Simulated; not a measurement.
Start from `C[O][GaH][OH]` and change one atom or group to get `C[O][Ga]([OH])[SH]`.

PBE0-D4/def2-TZVP geometries, multiplicity 1. Each molecule was computed in one conformer, which needn't be the lowest.

Scalar relativity is left out up to krypton.

```tsv
property	`C[O][GaH][OH]`
HOMO energy (PBE0/def2-TZVPP) / eV	-7.78
HOMO energy (B3LYP/def2-TZVPP) / eV	-7.55
LUMO energy (ωB97M-V/def2-TZVPP) / eV	1.12
HOMO–LUMO gap (PBE/def2-TZVPP) / eV	4.97
HOMO–LUMO gap (ωB97M-V/def2-TZVPP) / eV	11.31
size of the dipole moment (ωB97M-V/def2-TZVPP) / D	1.66
```

Task: Give the same properties after the change, and the shifts. (Best estimate.)

Result: The calculation gave: 
| property | `C[O][Ga]([OH])[SH]` | shift |
| --- | --- | --- |
| HOMO energy (PBE0/def2-TZVPP) / eV | -7.79 | -0.01 |
| HOMO energy (B3LYP/def2-TZVPP) / eV | -7.53 | 0.02 |
| LUMO energy (ωB97M-V/def2-TZVPP) / eV | 1.06 | -0.06 |
| HOMO–LUMO gap (PBE/def2-TZVPP) / eV | 4.70 | -0.27 |
| HOMO–LUMO gap (ωB97M-V/def2-TZVPP) / eV | 11.08 | -0.23 |
| size of the dipole moment (ωB97M-V/def2-TZVPP) / D | 0.66 | -1.00 |

Dipoles are sizes alone; their direction can turn.

B3LYP here is the variant with VWN-RPA as its local correlation; programs differ in this.

Positive LUMOs are unbound, so they and the gaps depend on the basis.

Wall-clock times of runs on species here (9 to 10 atoms): PBE0-D4/def2-TZVPP single point (2 runs), 3 to 6 s each on 2 threads; PBE0-D4/def2-TZVP vibrational analysis, 2.4 min on one NVIDIA H100 GPU, with 2 threads. The processor was AMD EPYC 7R13. The hosts and some GPUs were shared, and the program was a development build.
